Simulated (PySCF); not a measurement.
C₂H₄N, charge -1, singlet, at a GFN2-xTB geometry; CCSD(T)/6-31G* in PySCF.

PySCF was given this input:
```python
from pyscf import gto, scf, cc

mol = gto.M(
    atom='''
C     0.00053708   -0.29763305    0.73739135
N     0.02207973    0.89812000   -0.00210434
C    -0.01524667   -0.30069722   -0.73598944
H    -0.91663414   -0.64909318    1.27941084
H    -0.94380325   -0.65436763   -1.25676992
H     0.91065294   -0.69406156    1.25992935
H     0.88348383   -0.69933602   -1.27625141
''',
    basis='6-31g*',
    charge=-1,
    verbose=4,
)

mf = scf.RHF(mol)
mf.kernel()

mycc = cc.CCSD(mf, frozen=3)
mycc.kernel()
et = mycc.ccsd_t()
print('E(CCSD(T)) = %.10f' % (mycc.e_tot + et))
```

Output, abridged:

```
PySCF version 2.14.0

[INPUT] verbose = 4
[INPUT] num. atoms = 7
[INPUT] num. electrons = 24
[INPUT] charge = -1
[INPUT] spin (= nelec alpha-beta = 2S) = 0
[INPUT] symmetry False subgroup None
[INPUT] Mole.unit = angstrom
[INPUT] Symbol           X                Y                Z      unit          X                Y                Z       unit  Magmom
[INPUT]  1 C      0.000537080000  -0.297633050000   0.737391350000 AA    0.001014934107  -0.562444950119   1.393467698123 Bohr   0.0
[INPUT]  2 N      0.022079730000   0.898120000000  -0.002104340000 AA    0.041724642604   1.697200826994  -0.003976626273 Bohr   0.0
[INPUT]  3 C     -0.015246670000  -0.300697220000  -0.735989440000 AA   -0.028812030612  -0.568235392218  -1.390818472172 Bohr   0.0
[INPUT]  4 H     -0.916634140000  -0.649093180000   1.279410840000 AA   -1.732187481026  -1.226608339523   2.417736088400 Bohr   0.0
[INPUT]  5 H     -0.943803250000  -0.654367630000  -1.256769920000 AA   -1.783529657974  -1.236575605481  -2.374950950392 Bohr   0.0
[INPUT]  6 H      0.910652940000  -0.694061560000   1.259929350000 AA    1.720884651130  -1.311586261988   2.380921407801 Bohr   0.0
[INPUT]  7 H      0.883483830000  -0.699336020000  -1.276251410000 AA    1.669542474182  -1.321553546843  -2.411765630990 Bohr   0.0

nuclear repulsion = 69.5613461752605
number of shells = 26
number of NR pGTOs = 97
number of NR cGTOs = 50
basis = 6-31g*
ecp = {}

******** <class 'pyscf.scf.hf.RHF'> ********
method = RHF
initial guess = minao
damping factor = 0
level_shift factor = 0
DIIS = <class 'pyscf.scf.diis.CDIIS'>
diis_start_cycle = 1
diis_space = 8
diis_damp = 0
SCF conv_tol = 1e-09
SCF conv_tol_grad = None
SCF max_cycles = 50
direct_scf = True
direct_scf_tol = 1e-13
Set gradient conv threshold to 3.16228e-05
Initial guess from minao.
init E= -132.908882858654
  HOMO = -0.185149520933053  LUMO = 0.177380324363368  gap/eV = 9.86494
cycle= 1 E= -132.2987258659  delta_E= 0.61  |g|= 0.505  |ddm|= 2.44
  HOMO = 0.0612285177425416  LUMO = 0.444274579475681  gap/eV = 10.42321
cycle= 2 E= -132.347511468553  delta_E= -0.0488  |g|= 0.308  |ddm|= 0.928
  HOMO = -0.035152726524402  LUMO = 0.453401755613545  gap/eV = 13.29424
cycle= 3 E= -132.368880834348  delta_E= -0.0214  |g|= 0.0438  |ddm|= 0.348
  HOMO = -0.0378745289392421  LUMO = 0.454186337090576  gap/eV = 13.38966
cycle= 4 E= -132.369635798412  delta_E= -0.000755  |g|= 0.00823  |ddm|= 0.0632
  HOMO = -0.0374447552684467  LUMO = 0.454659070683642  gap/eV = 13.39083
cycle= 5 E= -132.36967926462  delta_E= -4.35e-05  |g|= 0.00299  |ddm|= 0.0192
  HOMO = -0.0382231857688464  LUMO = 0.454372314000611  gap/eV = 13.40421
cycle= 6 E= -132.369685485569  delta_E= -6.22e-06  |g|= 0.00124  |ddm|= 0.00849
  HOMO = -0.0382447820103033  LUMO = 0.45448170045776  gap/eV = 13.40777
cycle= 7 E= -132.369686574196  delta_E= -1.09e-06  |g|= 0.000234  |ddm|= 0.00409
  HOMO = -0.0383108009907289  LUMO = 0.454491046842946  gap/eV = 13.40982
cycle= 8 E= -132.369686624976  delta_E= -5.08e-08  |g|= 4.72e-05  |ddm|= 0.00105
  HOMO = -0.0383155375513784  LUMO = 0.454490087416985  gap/eV = 13.40992
cycle= 9 E= -132.369686627168  delta_E= -2.19e-09  |g|= 1.21e-05  |ddm|= 0.000232
  HOMO = -0.038316882531281  LUMO = 0.454491347435784  gap/eV = 13.40999
cycle= 10 E= -132.369686627313  delta_E= -1.45e-10  |g|= 2.1e-06  |ddm|= 7e-05
  HOMO = -0.0383170052117254  LUMO = 0.454491371016819  gap/eV = 13.41000
Extra cycle  E= -132.369686627316  delta_E= -3.41e-12  |g|= 8.91e-07  |ddm|= 5.66e-06
converged SCF energy = -132.369686627316

******** <class 'pyscf.cc.ccsd.CCSD'> ********
CC2 = 0
CCSD nocc = 9, nmo = 47
frozen orbitals 3
max_cycle = 50
direct = 0
conv_tol = 1e-07
conv_tol_normt = 1e-05
diis_space = 6
diis_start_cycle = 0
diis_start_energy_diff = 1e+09
Init t2, MP2 energy = -132.796187347981  E_corr(MP2) -0.426500720665217
Init E_corr(CCSD) = -0.426500720665608
cycle = 1  E_corr(CCSD) = -0.437096544139569  dE = -0.0105958235  norm(t1,t2) = 0.0534171
cycle = 2  E_corr(CCSD) = -0.44864234577434  dE = -0.0115458016  norm(t1,t2) = 0.0168979
cycle = 3  E_corr(CCSD) = -0.450416231144369  dE = -0.00177388537  norm(t1,t2) = 0.00876327
cycle = 4  E_corr(CCSD) = -0.45216555825991  dE = -0.00174932712  norm(t1,t2) = 0.00365674
cycle = 5  E_corr(CCSD) = -0.452109970740117  dE = 5.55875198e-05  norm(t1,t2) = 0.00142934
cycle = 6  E_corr(CCSD) = -0.452003933764982  dE = 0.000106036975  norm(t1,t2) = 0.000415764
cycle = 7  E_corr(CCSD) = -0.452012044329915  dE = -8.11056493e-06  norm(t1,t2) = 0.000118384
cycle = 8  E_corr(CCSD) = -0.45201450190581  dE = -2.4575759e-06  norm(t1,t2) = 2.85366e-05
cycle = 9  E_corr(CCSD) = -0.452012775437224  dE = 1.72646859e-06  norm(t1,t2) = 8.41762e-06
cycle = 10  E_corr(CCSD) = -0.452012936859191  dE = -1.61421967e-07  norm(t1,t2) = 3.31222e-06
cycle = 11  E_corr(CCSD) = -0.452012823766848  dE = 1.13092343e-07  norm(t1,t2) = 8.42399e-07
cycle = 12  E_corr(CCSD) = -0.452012825218587  dE = -1.45173962e-09  norm(t1,t2) = 3.85757e-07
CCSD converged
E(CCSD) = -132.8216994525347  E_corr = -0.4520128252185873
CCSD(T) correction = -0.0147592535431357
E(CCSD(T)) = -132.8364587061
```
